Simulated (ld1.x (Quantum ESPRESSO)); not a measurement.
**antimony (Sb): RRKJ pseudisation with PBE, scalar-relativistic reference atom.**

The input file (ld1.x (Quantum ESPRESSO) 7.5):

```
&input
   title='Sb', zed=51., rel=1, dft='PBE', iswitch=3,
   config='[Kr] 4d10 4f-2 5s1.75 5p3.25',
   nld=4, rlderiv=1.60, eminld=-10.0, emaxld=5.0, deld=0.04
 /
 &inputp
   pseudotype=2, tm=.false., rho0=0.01, lloc=-2, rcloc=1.00,
   nlcc=.true., new_core_ps=.true., rcore=0.45,
   file_pseudopw='Sb.UPF', file_wfcaegen='ae.wfc', file_wfcncgen='nc.wfc', file_beta='beta', file_chi='chi'
 /
4
5S  1  0   1.75   0.00  1.45  1.45  0.0
4P  2  1   6.00   0.00  1.00  1.00  0.0
4D  3  2  10.00   0.00  0.85  0.85  0.0
4F  4  3  -2.00  -0.05  1.20  1.20  0.0
 &test
   configts(1)='4p6 4d10 5s1.75 5p3.25'
 /
```

Command:

```bash
ld1.x < Sb.in > Sb.out
```

Output (shortened: banner, matrices, multipoles, cross overlaps and the repeated all-electron block are left out):

```
[... start of the log left out ...]
     s(3S/3S) =  1.000000  <r> =   0.3305  <r2> =    0.1249  r(max) =   0.2991
     s(3P/3P) =  1.000000  <r> =   0.3288  <r2> =    0.1254  r(max) =   0.2918
     s(4S/4S) =  1.000000  <r> =   0.7908  <r2> =    0.7071  r(max) =   0.7266
     s(4P/4P) =  1.000000  <r> =   0.8522  <r2> =    0.8291  r(max) =   0.7639
     s(3D/3D) =  1.000000  <r> =   0.3054  <r2> =    0.1106  r(max) =   0.2449
     s(4D/4D) =  1.000000  <r> =   1.0295  <r2> =    1.2527  r(max) =   0.8442
     s(5S/5S) =  1.000000  <r> =   2.2202  <r2> =    5.6135  r(max) =   1.9025
     s(5P/5P) =  1.000000  <r> =   2.8997  <r2> =    9.7933  r(max) =   2.3237

     ------------------------ End of All-electron run ------------------------

     --------------------- Generating NC pseudopotential ---------------------

      Generating local potential from pseudized AE potential:
      Matching radius rcloc =   1.0000
      Enforcing V''(0)=0 (lloc=-2)

      Local pseudo, rcloc= 0.993 Estimated cut-off energy=    31.90 Ry

      Computing core charge for nlcc:

       r > 0.45 : true rho core
      Core charge pseudized with two Bessel functions
      Integrated core pseudo-charge :  26.44
     Message from routine compute phi:
     negative determinant

      ld=   1.127730 f2ae -2.182245 faenor  0.130303
           0        1244        1243   98.807584428255225

 %%%%%%%%%%%%%%%%%%%%%%%%%%%%%%%%%%%%%%%%%%%%%%%%%%%%%%%%%%%%%%%%%%%%%%%%%%%%%%
     Error in routine compute_chi (1):
     n is too large
 %%%%%%%%%%%%%%%%%%%%%%%%%%%%%%%%%%%%%%%%%%%%%%%%%%%%%%%%%%%%%%%%%%%%%%%%%%%%%%

     stopping ...
```

The run stopped because the Bessel-function wave could not be built (negative determinant in compute_phi), and the routine for χ then failed on it.

The run took about 0.85 s on one core of a shared server CPU.
